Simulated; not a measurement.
Reactions of C2H5BO2, SMILES `COBC=O`.

Program: an electronic-structure code. Geometries: PBE0-D4/def2-TZVP. ΔE: electronic, gas phase. CCSD(T)/CBS adds triple-zeta CCSD(T) − MP2 to the extrapolated MP2 energy (def2 sets, frozen cores). This one scheme is used for every species. Functionals use def2-TZVPP. B3LYP here is the variant with VWN-RPA as its local correlation; programs differ in this. One conformer a species, not always the lowest.

```tsv
reaction	PBE-D4 (kJ/mol)	B3LYP-D4 (kJ/mol)	PBE0-D4 (kJ/mol)	CCSD(T)/CBS(def2) (kJ/mol)
`COBC=O` + `C=NBC` → `CBBOC` + `C=NC=O`	130	135	127	133
`COBC=O` + H₂O → `COBO` + `C=O`	-132	-138	-136	-132
`COBC=O` + H–F → `O=CBF` + CH₃OH	19	15	17	19
`COBC=O` + `OF` → `COBO` + `O=CF`	-547	-559	-567	-567
`COBC=O` + CH₃SH → `COBCS` + `C=O`	-13	-11	-14	-12
`COBC=O` + `CC#CS` → `COBS` + `CC#CC=O`	-121	-117	-120	-114
`COBC=O` + silanol → `O=CBO[SiH3]` + CH₃OH	9	7	7	7
```

Largest T1 diagnostic: 0.016, for `C=NC=O`.

Wall times of runs on species here: PBE0-D4/def2-TZVP vibrational analysis (18 runs), 0.8 s to 2.7 min each. They ran on 2 to 4 threads of various AMD EPYC, Arm Neoverse and Intel Xeon processors (where recorded). Some shared hosts; development build.
